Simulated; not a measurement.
Species: SiH$_{2}$Cl$_{2}$ (charge 0, triplet). 
Geometry from a B3LYP-D3(BJ)/def2-TZVP optimisation:
```
Si
H 1 1.4834
H 1 1.5861 2 104.95
Cl 3 1.9540 1 88.90 2 -88.38
Cl 1 2.0918 2 107.38 3 103.38
```
Charge 0, spin multiplicity 3.

Parts of the frozen-core correlation energy in cc-pVTZ (hartree). Frozen orbitals: 15; correlated occupied orbitals by spin: 11 and 9; virtual: 104 and 106.

```tsv
term	value
reference (HF)	-1209.09655
MP2 opposite-spin	___
MP2 same-spin	-0.11517
CCSD correlation	-0.53141
(T)	-0.02255
T1 diagnostic	___
largest doubles amplitude	0.021
<S^2> of the reference	___
```

Task: Complete the blanks.

Result: 
- MP2 opposite-spin, value: -0.36519
- T1 diagnostic, value: 0.019
- <S^2> of the reference, value: 2.023
